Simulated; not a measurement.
Neutral berkelium inside a hard spherical wall (all orbitals vanish at R), configuration held at [Rn] 5f9 7s2 and not refilled when levels cross. Method: scalar-relativistic Kohn-Sham, PBEsol, spin-polarised, spherical densities, point nucleus; open shells are filled with parallel spins first (spin-orbit coupling, left out, can overturn this in heavy ions); computed with a radial shooting solver on a logarithmic mesh with Libxc functionals. Eigenvalues in eV for spin up, with the zero of energy where the potential of the charges vanishes at infinity; a dash marks a level that is unbound or too diffuse for the functional's potential to be trusted. A positive occupied level is held by the wall or, in an anion where self-interaction has pushed it up, behind a barrier. The pressure on the wall is -dE/dV.

| R (bohr) | E (hartree) | kinetic (hartree) | e(6s) | e(6p) | e(5f) | e(7s) | e(6d, empty) | e(7p, empty) | pressure (GPa) |
|---|---|---|---|---|---|---|---|---|---|
| free | -32069.9983 | 38733.684 | -55.612 | -24.573 | -4.696 | -4.084 | -1.120 | -0.885 | 0 |
| 15 | -32069.9982 | 38733.684 | -55.611 | -24.572 | -4.694 | -4.083 | -1.117 | -0.861 | 0.000122 |
| 10 | -32069.9963 | 38733.704 | -55.488 | -24.450 | -4.574 | -3.983 | -0.980 | -0.479 | 0.0450 |
| 8 | -32069.9844 | 38733.792 | -55.070 | -24.039 | -4.162 | -3.592 | -0.542 | 0.467 | 0.489 |
| 7 | -32069.9618 | 38733.928 | -54.554 | -23.538 | -3.654 | -3.021 | 0.013 | 1.662 | 1.69 |
| 6 | -32069.9012 | 38734.241 | -53.619 | -22.648 | -2.728 | -1.761 | 1.082 | 4.088 | 6.28 |
| 4 | -32069.1173 | 38737.773 | -47.951 | -17.420 | 3.163 | 9.820 | 8.614 | 23.151 | 166 |
| 3.5 | -32068.2462 | 38741.619 | -43.906 | -13.508 | 7.622 | 20.180 | 14.542 | 38.311 | 490 |
| 3 | -32066.1597 | 38750.477 | -36.589 | -5.777 | 15.968 | 41.427 | 26.129 | 67.110 | 1670 |

Time and hardware: 9 timed runs behind this took 0.46 to 0.57 s of wall time each (median 0.51 s), on one thread (processor not recorded).
